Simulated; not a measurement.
Gas-phase electronic energies from the program, PBE0-D4/def2-TZVP geometries. CCSD(T)/CBS adds triple-zeta CCSD(T) − MP2 to the extrapolated MP2 energy (def2 sets, frozen cores). Double bonds are as drawn, so ΔE can hold a change between cis and trans. Functionals use def2-TZVPP. B3LYP here is the variant with VWN-RPA as its local correlation; programs differ in this. Each species was taken in one conformer, which may not be the lowest.

Consider the formal exchange of groups at a B–C bond: `BC(F)BC` + `F/C=C/Cl` → `CB/C=C/Cl` + `BC(F)F`.

```csv
species,B3LYP energy (Eh)
`BC(F)BC`,-230.04063
`F/C=C/Cl`,-637.52675
`CB/C=C/Cl`,-603.05169
`BC(F)F`,-264.52609
```

(1) Work out ΔE.

Largest T1 diagnostic among the species: 0.012.

## Answers

(1) ΔE = (-603.05169) + (-264.52609) − (-230.04063) − (-637.52675) = -0.01040 Eh = -0.28 eV. CCSD(T)/CBS gives -0.31 eV.

In def2-TZVPP, CCSD(T) changes the Hartree–Fock value by +0.11 eV (the triples alone add +0.00 eV) and MP2 changes it by +0.06 eV. From PBE to PBE0 (25 % exact exchange), in def2-TZVPP and without D4, ΔE moves by −0.04 eV.

Wall-clock times of runs on species here (6 to 12 atoms): PBE0-D4/def2-TZVPP single point (4 runs), 1.7 to 2.9 s each; CCSD(T)/def2-TZVPP single point (4 runs), 25 s to 2.9 min each. They ran on 2 to 4 threads of Arm Neoverse V1 or Intel Xeon Platinum 8581C (where recorded). Some hosts were shared, so the times are rough. The program was a development build.
